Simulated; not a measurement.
# Reading a saddle point

A first-order saddle point of CH$_{6}$GaN, closed shell, PBE0-D4/def2-TZVP, with one imaginary mode of 1561i cm⁻¹:

```json
{"atom": "Ga1", "x (Å)": "-1.2584", "y (Å)": "-0.0175", "z (Å)": "-0.0065"}
{"atom": "C2", "x (Å)": "0.8839", "y (Å)": "0.6790", "z (Å)": "-0.0401"}
{"atom": "N3", "x (Å)": "-0.5066", "y (Å)": "-1.5966", "z (Å)": "0.1074"}
{"atom": "H4", "x (Å)": "0.4951", "y (Å)": "-0.6099", "z (Å)": "0.0454"}
{"atom": "H5", "x (Å)": "-2.2314", "y (Å)": "1.1797", "z (Å)": "-0.0959"}
{"atom": "H6", "x (Å)": "1.9070", "y (Å)": "0.2852", "z (Å)": "-0.0221"}
{"atom": "H7", "x (Å)": "0.8051", "y (Å)": "1.2485", "z (Å)": "-0.9709"}
{"atom": "H8", "x (Å)": "0.8120", "y (Å)": "1.3564", "z (Å)": "0.8154"}
{"atom": "H9", "x (Å)": "-0.9065", "y (Å)": "-2.5246", "z (Å)": "0.1672"}
```

Program: an electronic-structure code. Basis: def2-TZVPP and def2-QZVPP. Cores are frozen in the correlated methods. Filled d shells of the heavier atoms are correlated. The def2 sets are not built for correlating such inner shells, so the correlated values are less sure here. Extrapolation: Hartree–Fock as exp(−7.88 √X), correlation as X^−2.97.

Question: Which contacts change along the imaginary mode, and what lies on either side? (A judgement: the text doesn't fix the answer.)

Answer: The calculation gives: The step is CH₆GaN ([CH3][GaH][NH2]) → GaNH₂ ([NH][GaH]) + CH₄, with the molecules in contact on both sides. Shortening one way: C2–H4; lengthening the same way: Ga1–C2, N3–H4.
```csv
pair,one side (Å),saddle (Å),other side (Å)
C2–H4,3.43,1.35,1.09
Ga1–C2,1.96,2.25,3.32
N3–H4,1.01,1.41,2.72
```

Question: Which side is lower, and how far does the saddle lie above each? (Judge from chemistry; the value comes from the calculation.)

Answer: By the calculation: The side with Ga1–C2, N3–H4 short is lower by 50.14 kcal/mol; the saddle lies 77.87 kcal/mol above it and 27.72 kcal/mol above the other (CCSD(T) at an estimated basis limit (MP2 extrapolated from triple and quadruple zeta, plus CCSD(T) − MP2 in triple zeta); electronic energies).

The T1 diagnostic stays at or below 0.023.

Labels in which every atom is bracketed show which atoms are joined, not bond orders.

For scale, one of the runs: CCSD(T)/def2-TZVPP, 194 basis functions, launched by `dft run in.yaml --threads 4 --pin off --events-out ev --progress --plain --max-ram 9574MiB`. Time: 32 s of wall clock on 4 CPU threads of an Arm Neoverse V2; the host was shared. Peak host memory: 2.2 GiB.
